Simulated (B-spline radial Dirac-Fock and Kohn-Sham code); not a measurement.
Magnetic form factor of the 4d shell of Bh⁶⁹⁺

System: bohrium as Bh⁶⁹⁺, 1s2 2s2 2p6 3s2 3p6 3d10 4s2 4p6 4d2 (predicted ground configuration).

Method: configuration-average Dirac-Fock orbitals. Computed with a B-spline atomic structure program. ⟨j_K⟩ is the integral of the 4d radial density with the spherical Bessel function j_K(4πsr), s = sin θ/λ.

```csv
s (Å⁻¹),⟨j0⟩,⟨j2⟩,⟨j4⟩
0,1.0000,0.0000,0.0000
0.05,0.9987,0.0005,0.0000
0.1,0.9949,0.0021,0.0000
0.15,0.9885,0.0046,0.0000
0.2,0.9796,0.0081,0.0000
0.25,0.9683,0.0126,0.0001
0.3,0.9546,0.0180,0.0001
0.35,0.9386,0.0243,0.0002
0.4,0.9205,0.0313,0.0004
0.45,0.9003,0.0391,0.0006
0.5,0.8782,0.0475,0.0009
0.6,0.8289,0.0661,0.0017
0.7,0.7736,0.0863,0.0031
0.8,0.7138,0.1074,0.0051
0.9,0.6509,0.1287,0.0078
1,0.5862,0.1495,0.0113
1.1,0.5211,0.1691,0.0157
1.2,0.4568,0.1869,0.0209
1.4,0.3352,0.2152,0.0339
1.6,0.2289,0.2317,0.0497
```

Radial moments of the shell: ⟨r²⟩ = 0.06989, ⟨r⁴⟩ = 0.007111, ⟨r⁶⟩ = 0.0009386 in powers of bohr.
